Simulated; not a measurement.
Reactions of C$_{3}$H$_{5}$AlF$_{2}$ (`[F][Al]([F])[CH]1CC1`).

Calculated with an electronic-structure code (gas phase, PBE0-D4/def2-TZVP geometries, no zero-point term in ΔE). CCSD(T)/CBS is the MP2 limit (def2-TZVPP, def2-QZVPP) plus CCSD(T) − MP2 in def2-TZVPP, frozen cores. This one scheme is used for every species. Functionals use def2-TZVPP. Open shells (•) are unrestricted, without spin–orbit coupling. For Se outer-core shells are correlated without core-valence functions, which leaves a few kJ/mol of doubt a bond. Scalar relativity is left out up to krypton. Each species was taken in one conformer, which may not be the lowest. Close contacts that the SMILES don't draw, and that count in the energies: H···Al 1.92 Å in `B[S][Al]([F])[F]`.

```csv
reaction,B2PLYP (kJ/mol),ωB97M-V (kJ/mol),CCSD(T)/CBS(def2) (kJ/mol)
`[F][Al]([F])[CH]1CC1` + `C=CC(C)=O` → `C=[CH][Al]([F])[F]` + `CC(=O)C1CC1`,-11,-13,-10
`[F][Al]([F])[CH]1CC1` + `C[SeH]` → `C[Se][Al]([F])[F]` + `C1CC1`,-101,-98,-102
`[F][Al]([F])[CH]1CC1` + `C[Se]CO` → `C[Se][Al]([F])[F]` + `OCC1CC1`,-103,-104,-108
`[F][Al]([F])[CH]1CC1` → `[F][Al][F]`• + `[CH]1CC1`•,374,398,395
`[F][Al]([F])[CH]1CC1` + `BS` → `B[S][Al]([F])[F]` + `C1CC1`,-89,-92,-97
```

Largest T1 diagnostic: 0.015, for `[F][Al][F]`•.

Wall-clock times of runs on species here (3 to 14 atoms): PBE0-D4/def2-TZVPP single point (13 runs), 0.55 to 4 s each; PBE0-D4/def2-TZVP vibrational analysis (10 runs), 5.5 s to 3.8 min each. They ran on 2 to 4 threads of various AMD EPYC, Arm Neoverse and Intel Xeon processors (where recorded). Some hosts were shared, so the times are rough. The program was a development build.
